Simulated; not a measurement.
Results of a calculation; reference values are marked as such.
Species: Rn3+. Configuration: [Hg] 6p3.

Level of theory: Dirac Kohn-Sham, PBE, spin-unpolarised, spherical densities, finite nucleus; open shells fill j = l - 1/2 first; Fermi nuclear charge, rms radius 5.6915 fm (a radial shooting solver on a logarithmic mesh with Libxc functionals).

Energy parts (eV):
| part | energy |
|---|---|
| total | -642457.10 |
| kinetic | 761053.87 |
| electron-nucleus | -1634177.76 |
| Hartree | 242185.04 |
| exchange-correlation | -11518.24 |

Orbitals (lengths in bohr, moments of r in powers of bohr; <r^-3> diverges for s and p1/2):
| orbital | occ. | eigenvalue (eV) | <r^-3> | small-component weight |
|---|---|---|---|---|
| 1s1/2 | 2 | -98386.08 | - | 1.09e-01 |
| 2s1/2 | 2 | -17924.91 | - | 2.53e-02 |
| 2p1/2 | 2 | -17256.92 | - | 2.55e-02 |
| 2p3/2 | 4 | -14506.47 | 27700 | 2.21e-02 |
| 3s1/2 | 2 | -4418.525 | - | 8.60e-03 |
| 3p1/2 | 2 | -4113.229 | - | 8.56e-03 |
| 3p3/2 | 4 | -3491.163 | 6674 | 7.57e-03 |
| 3d3/2 | 4 | -2992.006 | 1178 | 7.46e-03 |
| 3d5/2 | 6 | -2861.752 | 940.5 | 7.20e-03 |
| 4s1/2 | 2 | -1076.441 | - | 3.03e-03 |
| 4p1/2 | 2 | -941.4445 | - | 2.93e-03 |
| 4p3/2 | 4 | -785.0834 | 1689 | 2.55e-03 |
| 4d3/2 | 4 | -565.7523 | 274.6 | 2.34e-03 |
| 4d5/2 | 6 | -536.6154 | 213.8 | 2.25e-03 |
| 4f5/2 | 6 | -250.3446 | 49.66 | 1.90e-03 |
| 4f7/2 | 8 | -243.3020 | 46.84 | 1.86e-03 |
| 5s1/2 | 2 | -231.0869 | - | 8.83e-04 |
| 5p1/2 | 2 | -182.1091 | - | 7.94e-04 |
| 5p3/2 | 4 | -149.4015 | 350.2 | 6.70e-04 |
| 5d3/2 | 4 | -78.9684 | 42.88 | 4.85e-04 |
| 5d5/2 | 6 | -74.5124 | 32.79 | 4.58e-04 |
| 6s1/2 | 2 | -50.1976 | - | 1.87e-04 |
| 6p1/2 | 2 | -37.6089 | - | 1.45e-04 |
| 6p3/2 | 1 | -32.8339 | 50.76 | 1.20e-04 |

The highest occupied level is 6p3/2 at -32.834 eV. For comparison, the ionisation energy in NIST's Atomic Spectra Database is 37 eV (theoretical). In exact Kohn-Sham theory the highest level is minus the ionisation energy, but local and semilocal functionals leave it too shallow, through self-interaction and a potential that decays too fast; potentials with the right tail come closer.

Beside tabulated values, note that spin-unpolarised runs miss the spin-polarisation part of the exchange energy of open shells.

Time and hardware: the run behind this took 0.17 s of wall time on one thread (processor not recorded).
